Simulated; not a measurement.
Reactions of `O[Si](O)(O)F`.

Program: an electronic-structure code. Geometries: PBE0-D4/def2-TZVP. ΔE: electronic, gas phase. CCSD(T)/CBS adds triple-zeta CCSD(T) − MP2 to the extrapolated MP2 energy (def2 sets, frozen cores). This one scheme is used for every species. def2 core potentials past Kr. For Ga, Se, Sn, Te outer-core shells are correlated without core-valence functions, which leaves a few kJ/mol of doubt a bond. Scalar relativity is left out up to krypton. One conformer a species, not always the lowest.

(1) Order these by ΔE at CCSD(T)/CBS, lowest first. (Estimate.)
A. `O[Si](O)(O)F` + `O[SiH2]F` → `O[Si](O)(O)O[SiH2]F` + H–F
B. `O[Si](O)(O)F` + H₂Se → `O[Si](O)(O)[SeH]` + H–F
C. `O[Si](O)(O)F` + H₂Te → `O[Si](O)(O)[TeH]` + H–F
D. `O[Si](O)(O)F` + `C=[CH][Ga]([Cl])[Cl]` → `C=C[Si](O)(O)F` + `[OH][Ga]([Cl])[Cl]`
E. `O[Si](O)(O)F` + `C=C[Si](O)(Cl)Cl` → `C=C[Si](O)(O)F` + `O[Si](O)(Cl)Cl`
F. `O[Si](O)(O)F` + `CO[SiH2][SnH3]` → `CO[SiH2][Si](O)(O)F` + `[OH][SnH3]`
G. `O[Si](O)(O)F` + `F[SiH2]C(F)[SiH3]` → `O[Si](O)(F)[SiH2]F` + `OC(F)[SiH3]`

Largest T1 diagnostic: 0.014, for `[OH][SnH3]`.

Answers

(1) E (+11.5 kJ/mol), A (+20.9 kJ/mol), D (+66.1 kJ/mol), B (+92.3 kJ/mol), C (+100.3 kJ/mol), F (+138.8 kJ/mol), G (+183.5 kJ/mol).

Wall-clock times of runs on species here: PBE0-D4/def2-TZVP vibrational analysis (14 runs), 1.2 s to 4.1 min each. They ran on 2 to 4 threads of various AMD EPYC and Arm Neoverse processors (where recorded), plus one NVIDIA H100 GPU for one of the runs. Some shared hosts and GPUs; development build.
